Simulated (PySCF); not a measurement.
Species: `NCc1cccc(F)c1`. The columns A, B, C and D hold Mulliken, IAO, Hirshfeld and ESP-fitted charges (e) of one PBE0/pcSseg-1 density (PySCF), in a shuffled order. Coordinates in Å (GFN2-xTB); the density's dipole moment is (0.24, 1.37, 0.21) D.

| atom | x | y | z | A | B | C | D |
| --- | --- | --- | --- | --- | --- | --- | --- |
| N1 | -2.680 | 0.075 | 0.549 | -0.999 | -0.241 | -0.564 | -0.439 |
| C2 | -1.785 | -0.033 | -0.597 | +0.355 | -0.025 | -0.151 | +0.050 |
| C3 | -0.326 | -0.016 | -0.208 | -0.111 | +0.003 | -0.001 | -0.286 |
| C4 | 0.363 | 1.186 | -0.092 | -0.240 | -0.062 | -0.177 | -0.028 |
| C5 | 1.679 | 1.211 | 0.337 | -0.105 | -0.043 | -0.138 | -0.063 |
| C6 | 2.332 | 0.036 | 0.665 | -0.259 | -0.070 | -0.200 | -0.139 |
| C7 | 1.635 | -1.153 | 0.552 | +0.403 | +0.088 | +0.299 | +0.334 |
| F8 | 2.258 | -2.309 | 0.870 | -0.224 | -0.089 | -0.273 | -0.289 |
| C9 | 0.322 | -1.200 | 0.125 | -0.342 | -0.074 | -0.206 | -0.085 |
| H10 | -2.521 | -0.696 | 1.190 | +0.383 | +0.106 | +0.242 | +0.170 |
| H11 | -2.495 | 0.935 | 1.055 | +0.386 | +0.106 | +0.242 | +0.170 |
| H12 | -2.006 | 0.803 | -1.265 | +0.023 | +0.046 | +0.146 | +0.124 |
| H13 | -2.027 | -0.965 | -1.115 | +0.031 | +0.046 | +0.146 | +0.124 |
| H14 | -0.135 | 2.110 | -0.346 | +0.178 | +0.047 | +0.147 | +0.068 |
| H15 | 2.202 | 2.152 | 0.418 | +0.145 | +0.055 | +0.159 | +0.097 |
| H16 | 3.358 | 0.029 | 0.997 | +0.168 | +0.056 | +0.169 | +0.107 |
| H17 | -0.182 | -2.152 | 0.049 | +0.206 | +0.052 | +0.161 | +0.084 |

Problem. Which column most likely holds the ESP-fitted charges?

Solution. A. Σ q r misses the density's dipole by 0.06 D (A), 0.86 D (B), 1.30 D (C), 1.78 D (D). Charges fitted to the outside potential are the only set here that is tied to the molecule's multipoles.

Problem. And the Hirshfeld charges?

Solution. B. The mean sizes are 0.071 e (B), 0.156 e (D), 0.201 e (C), 0.268 e (A), and Hirshfeld charges are commonly the smallest of these schemes.

As computed, A = ESP-fitted, B = Hirshfeld, C = IAO, D = Mulliken. Hydrogens on carbon: ESP-fitted +0.02 to +0.21, Hirshfeld +0.05 to +0.06, IAO +0.15 to +0.17, Mulliken +0.07 to +0.12 e.

The ESP scheme fits charges at the nuclei, held to the total charge, to the electrostatic potential on points at 1.4 to 2.0 times the van der Waals radii. The Mulliken scheme counts on each atom the diagonal of the density matrix times the overlap matrix over that atom's basis functions.

The structure is a single GFN2-xTB conformer in the gas phase; no vibrational or solvent corrections.

Shape of the structure used: `[NH2:1][CH2:2][c:3]1[cH:4][cH:5][cH:6][c:7]([F:8])[cH:9]1`: N1–C2–C3–C4 -88°, H–N1–C2–C3 -59°, H–N1–C2–C3 59°.

The PBE0/pcSseg-1 NMR shielding run behind this (17 atoms in its input) took 28 s on one thread (processor not recorded).
